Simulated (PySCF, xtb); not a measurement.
C2HCl2, SMILES Cl[C]=CCl (connectivity only; charge and spin as stated), charge +1, multiplicity 1.

xtb with GFN2-xTB at its own geometry gives an orbital gap of 1.32 eV.

Geometry optimised at B3LYP-D3(BJ)/def2-SVP. The multiplicity is an assumed one; other spin states were not compared. The isomer is the one that the SMILES or the coordinates give; other isomers of the formula were not compared.

Problem. What does HF/def2-TZVPD in PySCF give? (Estimate from the structure and the level; the computed values follow.)

Solution. gap 10.69 eV (levels -16.73 and -6.04 eV).
